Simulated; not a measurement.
Results of a calculation; reference values are marked as such.
F V, configuration [He] 2s2 2p1. Level of theory: non-relativistic Kohn-Sham, HCTH/407, spin-polarised, spherical densities, point nucleus; open shells are filled with parallel spins first (a radial shooting solver on a logarithmic mesh with Libxc functionals).

Normalised radial functions P(r) = r R(r), r in bohr:

```
   r/bohr * 2s down (the largest magnitude, 1.14, reaches the edge; | marks zero)
 0.005566                             | *
 0.006798                             | *
 0.008303                             |  *
  0.01006                             |  *
  0.01229                             |   *
  0.01501                             |   *
  0.01833                             |    *
  0.02239                             |     *
  0.02735                             |      *
  0.03314                             |       *
  0.04047                             |        *
  0.04943                             |          *
  0.06038                             |           *
  0.07375                             |           *
  0.09007                             |            *
   0.1091                             |           *
   0.1333                             |          *
   0.1628                             |        *
   0.1989                             |    *
   0.2429                             *
   0.2967                       *     |
   0.3595                *            |
   0.4391          *                  |
   0.5363     *                       |
    0.655  *                          |
      0.8  *                          |
   0.9694      *                      |
    1.184           *                 |
    1.446                  *          |
    1.766                       *     |
    2.157                          *  |
    2.635                            *|
```

2s down: eigenvalue -114.88 eV, 1 radial node at r = 0.241 bohr, <r> = 0.848 bohr, 90 % of the charge inside 1.31 bohr.

Cost: the run behind this took 0.06 s of wall time on one thread of Arm Neoverse V2. The host was shared with other jobs.
